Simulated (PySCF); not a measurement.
C2H9AlN2O (SMILES C[N](C)[Al]([NH2])[OH]), singlet, at a GFN2-xTB geometry (such geometries of metal compounds can be far from the true shape); PBE/6-31G, IEF-PCM(2-propanol) run with PySCF.

The PySCF input:
```python
from pyscf import gto, scf, dft, solvent

mol = gto.Mole()
mol.atom = '''
    Al   -0.47460588   -0.18264857   -0.60935896
    O    -0.86398998   -1.73934407   -0.95592230
    H    -1.03661371   -2.65926388   -1.08373339
    N    -1.12228499    1.13519739   -1.61373701
    H    -1.72911278    0.95459136   -2.39993364
    H    -0.96949907    2.12679433   -1.52719623
    N     0.60810011    0.17937290    0.78856619
    C     1.19457532   -0.81463438    1.66190888
    C     0.98879709    1.52394211    1.15720164
    H     2.29156331   -0.77153953    1.63240225
    H     0.88029890   -0.66311874    2.70320245
    H     0.87670441   -1.80637336    1.34344010
    H     0.66581154    1.76298167    2.17925269
    H     2.07791379    1.65667777    1.11019381
    H     0.52378979    2.23059584    0.47294919
'''
mol.basis = '6-31g'
mol.verbose = 4
mol.build()

mf = dft.RKS(mol)
mf.xc = 'pbe'
mf = mf.PCM()
mf.with_solvent.method = 'IEF-PCM'
mf.with_solvent.eps = 19.264
mf.with_solvent.lebedev_order = 41
mf.kernel()
mf.analyze()
```

Q: What does PySCF print? Leave out banner, timings and long lists.

A: 
```
PySCF version 2.14.0

[INPUT] verbose = 4
[INPUT] num. atoms = 15
[INPUT] num. electrons = 56
[INPUT] charge = 0
[INPUT] spin (= nelec alpha-beta = 2S) = 0
[INPUT] symmetry False subgroup None
[INPUT] Mole.unit = angstrom
[INPUT] Symbol           X                Y                Z      unit          X                Y                Z       unit  Magmom
[...]
nuclear repulsion = 302.631462161018
number of shells = 50
number of NR pGTOs = 192
number of NR cGTOs = 76
basis = 6-31g
ecp = {}

******** <class 'pyscf.solvent._attach_solvent.PCMRKS'> ********
method = PCMRKS
initial guess = minao
damping factor = 0
level_shift factor = 0
DIIS = <class 'pyscf.scf.diis.CDIIS'>
diis_start_cycle = 1
diis_space = 8
diis_damp = 0
SCF conv_tol = 1e-09
SCF conv_tol_grad = None
SCF max_cycles = 50
direct_scf = True
direct_scf_tol = 1e-13
XC library pyscf.dft.libxc version 7.1.2
    S. Lehtola, C. Steigemann, M. J. T. Oliveira, and M. A. L. Marques,  SoftwareX 7, 1–5 (2018)
XC functionals = pbe
    J. P. Perdew, K. Burke, and M. Ernzerhof,  Phys. Rev. Lett. 77, 3865 (1996)
    J. P. Perdew, K. Burke, and M. Ernzerhof,  Phys. Rev. Lett. 78, 1396 (1997)
    J. P. Perdew, K. Burke, and M. Ernzerhof,  Phys. Rev. Lett. 77, 3865 (1996)
    J. P. Perdew, K. Burke, and M. Ernzerhof,  Phys. Rev. Lett. 78, 1396 (1997)
radial grids:
    Treutler-Ahlrichs [JCP 102, 346 (1995); DOI:10.1063/1.469408] (M4) radial grids

becke partition: Becke, JCP 88, 2547 (1988); DOI:10.1063/1.454033
pruning grids: <function nwchem_prune>
grids dens level: 3
symmetrized grids: False
atomic radii adjust function: <function treutler_atomic_radii_adjust>
small_rho_cutoff = 0
******** <class 'pyscf.solvent.pcm.PCM'> (In testing) ********

WARN: PCM is an experimental feature. It is still in testing.
Features and APIs may be changed in the future.

lebedev_order = 41 (590 grids per sphere)
eps = 19.264
frozen = False
Set gradient conv threshold to 3.16228e-05
Initial guess from minao.
tot grids = 177576
PCM E_diel = -0.000667480916665297
Solvent Energy = -0.000667480916665297
init E= -508.630318473038
[...]
PCM E_diel = -0.0146800716189701
Solvent Energy = -0.0146800716189701
cycle= 1 E= -508.049856464059  delta_E= 0.58  |g|= 1.13  |ddm|= 3.48
[...]
PCM E_diel = -0.0160225096301257
Solvent Energy = -0.0160225096301257
cycle= 2 E= -507.221029422085  delta_E= 0.829  |g|= 2.22  |ddm|= 2.82
[...]
PCM E_diel = -0.00946937536317683
Solvent Energy = -0.00946937536317683
cycle= 3 E= -508.298902460894  delta_E= -1.08  |g|= 0.286  |ddm|= 2.12
[...]
PCM E_diel = -0.00988282754630284
Solvent Energy = -0.00988282754630284
cycle= 4 E= -508.314028564375  delta_E= -0.0151  |g|= 0.131  |ddm|= 0.345
[...]
PCM E_diel = -0.00951671036272717
Solvent Energy = -0.00951671036272717
cycle= 5 E= -508.317581562286  delta_E= -0.00355  |g|= 0.037  |ddm|= 0.118
[...]
PCM E_diel = -0.00949728990551479
Solvent Energy = -0.00949728990551479
cycle= 6 E= -508.317890657554  delta_E= -0.000309  |g|= 0.00706  |ddm|= 0.0305
[...]
PCM E_diel = -0.00948167430133183
Solvent Energy = -0.00948167430133183
cycle= 7 E= -508.317897099784  delta_E= -6.44e-06  |g|= 0.00462  |ddm|= 0.00948
[...]
PCM E_diel = -0.00948857860350369
Solvent Energy = -0.00948857860350369
cycle= 8 E= -508.317902197262  delta_E= -5.1e-06  |g|= 0.000428  |ddm|= 0.00426
[...]
PCM E_diel = -0.00948963726348142
Solvent Energy = -0.00948963726348142
cycle= 9 E= -508.31790223563  delta_E= -3.84e-08  |g|= 4.14e-05  |ddm|= 0.000402
[...]
PCM E_diel = -0.00948956297568866
Solvent Energy = -0.00948956297568866
cycle= 10 E= -508.317902236061  delta_E= -4.31e-10  |g|= 9.73e-06  |ddm|= 7.11e-05
[...]
PCM E_diel = -0.00948964243155009
Solvent Energy = -0.00948964243155009
Extra cycle  E= -508.317902236036  delta_E= 2.49e-11  |g|= 1.55e-05  |ddm|= 3.3e-05
converged SCF energy = -508.317902236036
**** SCF Summaries ****
Total Energy =                        -508.317902236036105
Nuclear Repulsion Energy =             302.631462161017510
One-electron Energy =                -1300.712219988532297
Two-electron Energy =                  489.772345233910187
Two-electron Coulomb Energy =          544.765954904335103
DFT Exchange-Correlation Energy =      -54.993609670424931
HOMO-LUMO gap [eV] =                     3.921590642731660
**** MO energy ****
[...]
 ** Mulliken pop on meta-lowdin orthogonal AOs  **
 ** Mulliken pop  **
 ** Mulliken atomic charges  **
charge of    0Al =      0.86865
charge of    1O =     -0.71965
charge of    2H =      0.35913
charge of    3N =     -0.71687
charge of    4H =      0.23373
charge of    5H =      0.23482
charge of    6N =     -0.40025
charge of    7C =     -0.24127
charge of    8C =     -0.23961
charge of    9H =      0.09684
charge of   10H =      0.09691
charge of   11H =      0.11695
charge of   12H =      0.09715
charge of   13H =      0.09709
charge of   14H =      0.11636
Dipole moment(X, Y, Z, Debye): -0.32165, -0.14912, -0.42861
```
